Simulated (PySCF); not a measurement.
Several molecules and their computed UV-vis stick spectra, shuffled. The calculation used TDDFT B3LYP/def2-SVPD, vertical, gas phase, core orbitals frozen in the response in PySCF 2.14.0, density-fitted response routines. Geometries: GFN2-xTB; one conformer of each isolated species. Triplets are in the Tamm–Dancoff approximation.

A. `CC1=C([SiH3])P1`
B. `Cn1cpc(C#N)c1`
C. `C#C[SiH]1CC=CC1`
D. `C#CC#CCC(=O)O`
E. `C[SiH2]P1C=C1`

Lowest singlet levels (six at most, fewer where fewer were computed) with oscillator strengths:

1. 245 nm (f 0.011); 231 nm (f 0.044); 216 nm (f 0.198); 212 nm (f 0.001); 209 nm (f 0.019); 202 nm (f 0.025); T1 3.60 eV
2. 291 nm (f 0.003); 285 nm (f 0.000); 241 nm (f 0.019); 219 nm (f 0.010); 211 nm (f 0.034); 200 nm (f 0.176); T1 3.36 eV
3. 256 nm (f 0.034); 241 nm (f 0.000); 237 nm (f 0.010); 218 nm (f 0.020); 199 nm (f 0.010); 197 nm (f 0.038); T1 3.76 eV
4. 212 nm (f 0.000); 208 nm (f 0.001); 204 nm (f 0.000); 199 nm (f 0.001); 199 nm (f 0.016); 187 nm (f 0.003); T1 4.52 eV
5. 262 nm (f 0.000); 254 nm (f 0.000); 253 nm (f 0.000); 215 nm (f 0.000); 212 nm (f 0.004); 209 nm (f 0.000); T1 3.86 eV

Question: Match each spectrum to its molecule.

Answer: 1 = B, 2 = E, 3 = A, 4 = C, 5 = D.
- A: S1 at 4.83 eV, HOMO→LUMO (93%); Löwdin shares by element: HOMO phosphorus 42%, carbon 37% or more, hydrogen 14% or more; LUMO carbon 68%, silicon 14% (atoms not listed hold the other 19%); HOMO -6.43 and LUMO -0.73 eV.
- B: S1 at 5.06 eV, HOMO→LUMO (40%), HOMO→LUMO+1 (27%), HOMO-1→LUMO (18%); Löwdin shares by element: HOMO carbon 40% or more, phosphorus 34%, nitrogen 12% or more; LUMO phosphorus 37%, carbon 32% or more, nitrogen 9% or more (atoms not listed hold the other 22%); HOMO -6.87 and LUMO -1.25 eV.
- C: S1 at 5.86 eV, HOMO→LUMO (99%); Löwdin shares by element: HOMO carbon 83% or more (atoms not listed hold the other 17%); LUMO carbon 54% or more, silicon 19%, hydrogen 6% or more (atoms not listed hold the other 21%); HOMO -6.90 and LUMO -0.25 eV; point group Cs, 2 of its 6 listed states under f = 0.0005.
- D: S1 at 4.74 eV, HOMO→LUMO (79%), HOMO-1→LUMO+1 (20%); Löwdin shares by element: HOMO carbon 90% or more; LUMO carbon 81% or more (atoms not listed hold the other 19%); HOMO -7.16 and LUMO -0.91 eV.
- E: S1 at 4.26 eV, HOMO→LUMO (77%), HOMO→LUMO+1 (21%); Löwdin shares by element: HOMO phosphorus 46%, carbon 29% or more, silicon 16%; LUMO carbon 72% or more, phosphorus 9%, hydrogen 6% or more; HOMO -5.99 and LUMO -0.78 eV; point group Cs, 1 of its 6 listed states under f = 0.0005.
A and D have S1 within 0.10 eV of each other; their strongest listed levels stand at 6.31 eV (f 0.038) and 5.84 eV (f 0.004).

Time and hardware: 5 timed runs behind this (TDDFT B3LYP/def2-SVPD; inputs of 12 to 15 atoms) needed 19 to 49 s of wall time each (median 39 s), on one thread of AMD EPYC or Arm Neoverse V1 (where recorded). Some hosts were shared with other jobs.
